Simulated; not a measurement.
Basis-set extrapolation for `OC1=C(F)[SiH]1F` (PBE0-D4/def2-TZVP geometry, frozen core). Multiplicity 1, RHF reference.

```
                      def2-TZVPP   def2-QZVPP
                 HF  -639.718697  -639.743737
    MP2 correlation    -1.146553    -1.243483
CCSD(T) correlation    -1.206366      not run
```

Energies in hartree. Use E(X) = E(∞) + A·exp(−7.88·√X) for Hartree–Fock and E(X) = E(∞) + B·X^(−2.97) for correlation, with X = 3 and 4, and add CCSD(T) minus MP2 of the smaller set to the MP2 limit.

Q: What is the CCSD(T) energy at the basis-set limit?

A: HF limit: -639.743737 + (-0.025040) × 0.13774 = -639.74719. MP2 limit: -1.243483 + (-0.096930) × 0.74074 = -1.31528. Higher-order term: -1.206366 − (-1.146553) = -0.05981. Total: -641.12228 hartree, 123.8 kcal/mol below CCSD(T)/def2-TZVPP.

Wall times of runs on this molecule (8 atoms): PBE0-D4/def2-TZVPP single point, 2.6 s; CCSD(T)/def2-TZVPP single point, 2.2 min. They ran on 4 threads of Arm Neoverse V1. The hosts were shared with other jobs. The program was a development build.
